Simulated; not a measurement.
A nudged elastic band was laid between two geometries of CH$_{4}$ClNOSi (9 atoms, charge 0, multiplicity 1).

Theory: RKS BLYP/cc-pVDZ.

```
movable images  : 5
climbing image  : yes
spring          : 20.0 eV/Å²
optimiser       : quadratic models (default)
start path      : through a guess of the saddle point
force threshold : 0.05 eV/Å
iteration limit : 60
end points      : relaxed
```

Image 0:

```xyz
9
Properties=species:S:1:pos:R:3
N 0.881 0.916 -1.160
Si 0.108 -0.348 -0.263
Cl 0.809 -2.170 -1.036
C -0.558 -0.252 1.435
O -1.524 -0.228 0.205
H 0.402 1.823 -1.202
H 1.288 0.675 -2.068
H -0.610 0.690 2.013
H -0.708 -1.153 2.059
```

Image 6:

```xyz
9
Properties=species:S:1:pos:R:3
N 0.703 0.910 -1.080
Si 0.246 -0.408 -0.061
Cl 0.318 -2.138 -1.289
C 0.049 -0.084 1.717
O -1.473 -0.363 0.542
H 1.112 1.748 -0.658
H 1.010 0.761 -2.043
H -1.827 0.553 0.541
H -0.050 -1.025 2.312
```

(1) What changes between the two ends?

(2) Give the energies along the band, and the barrier.

(3) What is the geometry of the highest image?

## Answers

(1) Bonds broken: C4–O5, C4–H8. Bonds formed: O5–H8.

(2) The run converged. The highest image is number 4 of 0 to 6, 2.49 eV above the first end and 0.41 eV above the last; the last end lies 2.08 eV above the first. Another band between the same ends (5 images) ends at a top of the same energy, where a vibrational analysis finds 1 clearly imaginary mode. The orbitals stay closed-shell, which can raise the energy where a bond breaks towards radicals; this wasn't checked here.

```tsv
image	path coordinate (Å)	energy (eV)	C4–O5 (Å)	C4–H8 (Å)	O5–H8 (Å)
0	0.00	0.00	1.56	1.11	2.22
1	0.51	0.01	1.56	1.11	2.22
2	1.01	0.25	1.61	1.09	2.07
3	1.52	1.41	1.87	1.11	1.69
4	2.02	2.49	2.01	1.41	1.15
5	2.59	2.20	2.05	2.02	0.98
6	3.16	2.08	1.94	2.30	0.98
```

(3) 
```xyz
9
Properties=species:S:1:pos:R:3:forces:R:3
N 0.974 0.852 -1.087 0.00 -0.01 0.00
Si 0.125 -0.333 -0.161 0.01 0.01 0.00
Cl 0.430 -2.172 -1.120 0.00 0.00 0.00
C -0.157 -0.108 1.645 0.01 0.00 0.00
O -1.586 -0.212 0.236 0.00 0.00 0.00
H 0.875 1.836 -0.815 0.00 0.00 0.00
H 1.039 0.749 -2.104 0.00 0.00 0.00
H -1.378 0.414 1.183 0.00 0.00 0.00
H -0.233 -1.071 2.205 0.00 0.00 0.00
```

Time of the run: 4 min on 2 threads of Arm Neoverse N1, with other jobs on the host, peak memory 0.15 GiB.
